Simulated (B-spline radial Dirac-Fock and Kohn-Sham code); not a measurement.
No⁺: non-radiative channels of the 4f7/2 vacancy

System: nobelium as No⁺, configuration [Rn] 5f14 7p1 (not the ground configuration).

Calculated with a radial finite-basis atomic code, using a relativistic independent-particle model: LDA orbitals of the hole state, radiative multipoles to third order, Auger rates from the Coulomb interaction with a continuum orbital, Dirac-Fock energies. Kinetic energies are configuration averages from the vacuum level; the two-hole energies are estimated from single-hole states.

```csv
transition,kinetic energy (eV),width (meV),share (%)
N7-O1O7,97.71,79.5,7.5
N7-O3O4,129.5,66.0,6.2
N7-O3O5,147.4,128,12.1
N7-O2O7,185.7,69.3,6.5
N7-O3O6,292.2,16.6,1.6
N7-O3O7,295.0,123,11.5
N7-O4O7,424.5,107,10.1
N7-O5O7,441.9,140,13.1
N7-O6O7,586.4,108,10.2
N7-O7O7,589.1,111,10.5
```

The listed channels hold 89 % of the non-radiative rate. Summed by principal shells, of 1.06 eV in all: NOO 94.1 %, NOP 5.7 %.
